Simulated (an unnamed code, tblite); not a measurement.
Forces on Cu(cat)(dadH) (C₈H₈CuN₂O₂) at its r2SCAN-D4/def2-SVP geometry. Total charge 0; doublet.

The xTB rows come from tblite. Single mean-field runs in def2-TZVP are fitted with def2-universal-jkfit. At PBE0-D4/def2-TZVP the charge 0 doublet is spin-contaminated (final ⟨S²⟩ up to 1.33, 0.75 for a pure state).

GFN2-xTB (tblite), largest force 0.70 eV/Å:

```xyz
21
positions Å, forces eV/Å
Cu    1.111    0.600    0.180    0.025    0.014    0.004
O     0.249   -0.434   -1.238   -0.026    0.327    0.194
C    -0.919   -0.823   -0.854   -0.265   -0.191    0.260
C    -1.787   -1.616   -1.652   -0.088   -0.028    0.232
C    -3.036   -1.966   -1.170    0.122    0.196    0.204
C    -3.469   -1.551    0.120    0.273    0.018   -0.140
C    -2.654   -0.785    0.936   -0.012   -0.026   -0.247
C    -1.359   -0.410    0.487   -0.230   -0.077   -0.340
O    -0.531    0.281    1.193    0.303   -0.177   -0.150
H    -1.441   -1.923   -2.643   -0.181    0.119    0.433
H    -3.708   -2.569   -1.789    0.284    0.276    0.275
H    -4.462   -1.848    0.470    0.441    0.115   -0.158
H    -2.970   -0.462    1.931    0.110   -0.158   -0.445
N     1.788    2.289    0.947    0.342    0.193   -0.111
C     3.098    2.356    0.949    0.097   -0.635   -0.272
C     3.766    1.356    0.158   -0.537    0.397    0.200
N     3.034    0.318   -0.168    0.308    0.157    0.215
H     1.331    2.927    1.601   -0.006   -0.240   -0.188
H     3.663    3.112    1.511   -0.230   -0.394   -0.166
H     4.816    1.473   -0.143   -0.482    0.008    0.052
H     3.481   -0.326   -0.824   -0.246    0.104    0.148
```

PBE-D4/def2-TZVP (unnamed code), largest force 0.59 eV/Å:

```
Cu 0.040 0.022 0.006
O 0.363 0.162 -0.286
C -0.503 -0.203 0.234
C 0.057 -0.012 0.029
C -0.025 0.039 0.010
C 0.021 -0.040 -0.011
C 0.027 0.057 -0.015
C -0.369 -0.269 -0.375
O 0.251 0.169 0.385
H -0.042 0.010 0.064
H 0.056 0.050 0.051
H 0.083 0.025 -0.028
H 0.002 -0.031 -0.071
N -0.013 -0.007 -0.214
C 0.195 0.047 0.049
C 0.151 0.141 0.006
N -0.065 -0.036 0.202
H -0.041 0.019 0.069
H -0.059 -0.127 -0.019
H -0.139 0.020 -0.013
H 0.011 -0.034 -0.073
```

PBE0-D4/def2-TZVP (unnamed code), largest force 0.81 eV/Å:

```
Cu 0.203 0.110 0.033
O -0.706 -0.357 0.197
C 0.317 0.138 -0.083
C -0.326 -0.061 0.136
C 0.391 0.135 -0.155
C 0.274 0.225 0.263
C -0.186 -0.216 -0.218
C 0.257 0.172 0.176
O -0.608 -0.354 -0.410
H -0.131 0.094 0.319
H 0.231 0.186 0.207
H 0.323 0.112 -0.117
H 0.087 -0.118 -0.326
N 0.124 0.173 0.362
C 0.171 -0.143 -0.286
C -0.099 0.182 0.297
N 0.295 0.052 -0.295
H 0.170 -0.269 -0.248
H -0.213 -0.263 -0.227
H -0.380 -0.058 0.131
H -0.193 0.257 0.245
```

Wall-clock times with 21 atoms in the input: PBE0-D4/def2-TZVP single point in the unnamed code, 11 s on one NVIDIA H100 GPU, with 2 threads; PBE-D4/def2-TZVP single point in the unnamed code, 15 s on one NVIDIA H100 GPU, with 2 threads. They ran on 2 threads of AMD EPYC 7R13, plus one NVIDIA H100 GPU. Each time covers all that its run computed. The hosts and some GPUs were shared, and the unnamed code was a development build.
